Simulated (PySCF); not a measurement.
## Finite-field polarisability of Ge⁺ (germanium, charge +1)

[Ar] 3d10 4s2 4p1, 2P determinant. Calculation: PySCF 2.14, in aug-cc-pVTZ-PP with ECP10MDF; scalar relativity through the core potential. Frozen: 3s2 3p6 3d10. Energy changes in a uniform field (μhartree):

| axis | F (au) | HF | MP2 | CCSD | CCSD(T) |
| --- | --- | --- | --- | --- | --- |
| x | 0.0033 | -102.419 | -100.655 | -99.612 | -99.598 |
| x | 0.0066 | -409.769 | -402.716 | -398.542 | -398.488 |
| y | 0.003 | -98.573 | -97.049 | -96.302 | -96.312 |
| y | 0.006 | -394.641 | -388.545 | -385.549 | -385.590 |

By symmetry the remaining axis equals x.

Problem. Derive α along x at CCSD(T) from the two fields.

Solution. With ΔE = −αF²/2 − γF⁴/24, α = −(16 ΔE(F) − ΔE(2F))/(6F²) = 18.29 bohr³.

Problem. And the mean polarisability at each level?

Solution. The components xx, yy, zz at CCSD(T) are 18.29, 21.40, 18.29, the third axis being equal by symmetry to one of the two computed. Means: HF 19.84, MP2 19.51, CCSD 19.33, CCSD(T) 19.33 bohr³.
